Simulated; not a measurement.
Species: KOH (charge 0, triplet). 
Coordinates optimised at B3LYP-D3(BJ)/def2-TZVP:
```xyz
3

K     -0.7054    -0.2815    -0.5749
O      1.4810     0.4859     1.2020
H      1.5548     1.4605     1.3072
```
Charge 0, spin multiplicity 3.

Computed values are from the program. Correlated levels leave the core frozen; radicals and triplets are spin-unrestricted; no spin-orbit term is included. The frozen core is the preceding noble-gas configuration, with the filled d and f shells of earlier blocks. The outer core of K, Ca and their heavier congeners is not correlated, a term that matters for these elements. No relativistic terms. Basis-set limits of correlation are two-point, X^-3; Hartree-Fock from the larger set.

What is the zero-point energy at B3LYP-D3(BJ)/def2-TZVP, harmonic?

23.2 kJ/mol.

What is the highest harmonic wavenumber at B3LYP-D3(BJ)/def2-TZVP?

3548 cm⁻¹.

What is the dipole moment at CCSD(T)/def2-SVPD?

2.01 D.

What is the T1 diagnostic at CCSD/def2-QZVPPD?

0.018.

What is the total energy at CCSD(T)/CBS(def2-TZVPPD,def2-QZVPPD)?

-674.8429 Eh.
